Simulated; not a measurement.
All-electron atom: Re LIX in [Ne] 3s2 3p4.5 4p0.5 (fractional occupations, a model configuration).

Calculated with a radial shooting solver on a logarithmic mesh with Libxc functionals: scalar-relativistic Kohn-Sham, LDA (Slater exchange, Perdew-Wang correlation), spin-polarised, spherical densities, finite nucleus; open shells are filled with parallel spins first (spin-orbit coupling, left out, can overturn this in heavy ions); Fermi nuclear charge, rms radius 5.3698 fm.

Energy parts (eV):
part                      energy
total                 -355016.70
kinetic                400957.22
electron-nucleus      -789132.05
Hartree                 37576.87
exchange-correlation    -4418.74

Orbitals (lengths in bohr, moments of r in powers of bohr; r(max) is where P^2 peaks; r(90%) holds 90 % of the orbital's charge):
\begin{tabular}{lrrrrr}
orbital & occ. & eigenvalue (eV) & r(90%) & <r> & r(max) \\ \hline
1s up & 1 & -76030.92 & 0.0329 & 0.01805 & 0.01125 \\
1s down & 1 & -76024.07 & 0.0329 & 0.01805 & 0.01125 \\
2s up & 1 & -16721.25 & 0.117 & 0.07556 & 0.06429 \\
2s down & 1 & -16715.63 & 0.117 & 0.07554 & 0.06429 \\
2p up & 3 & -15176.57 & 0.110 & 0.06757 & 0.05273 \\
2p down & 3 & -15169.63 & 0.110 & 0.06756 & 0.05274 \\
3s up & 1 & -6587.677 & 0.267 & 0.1837 & 0.1739 \\
3s down & 1 & -6572.420 & 0.267 & 0.1837 & 0.1739 \\
3p up & 3 & -6130.878 & 0.268 & 0.1808 & 0.1702 \\
3p down & 1.5 & -6115.435 & 0.268 & 0.1809 & 0.1702 \\
3d up & 0 & -5721.756 & 0.243 & 0.1598 & 0.1353 \\
3d down & 0 & -5708.111 & 0.243 & 0.1598 & 0.1351 \\
4s up & 0 & -3466.134 & 0.486 & 0.3450 & 0.3477 \\
4s down & 0 & -3452.708 & 0.486 & 0.3451 & 0.3478 \\
4p up & 0.5 & -3281.217 & 0.494 & 0.3476 & 0.3514 \\
4p down & 0 & -3267.875 & 0.495 & 0.3478 & 0.3514 \\
4f up & 0 & -3004.858 & 0.425 & 0.2926 & 0.2586 \\
4f down & 0 & -2990.848 & 0.426 & 0.2928 & 0.2588 \\
5p up & 0 & -2039.321 & 0.787 & 0.5656 & 0.5971 \\
5p down & 0 & -2032.692 & 0.789 & 0.5672 & 0.5984 \\
\end{tabular}

The highest occupied level is 4p up at -3281.2 eV. The configuration is held as typed, so some empty levels lie below it. The spin density at the nucleus is -57.97 e/bohr^3 (1s -73.06, 2s -7.70, 3s 22.78). Spin moment in Bohr magnetons: 2. The electron density at the nucleus is 1.642e+06 e/bohr^3 (large components only). The density falls to 0.001 e/bohr^3 at r = 0.77 bohr.

The calculation behind this took 0.11 s of wall time on one thread (processor not recorded).
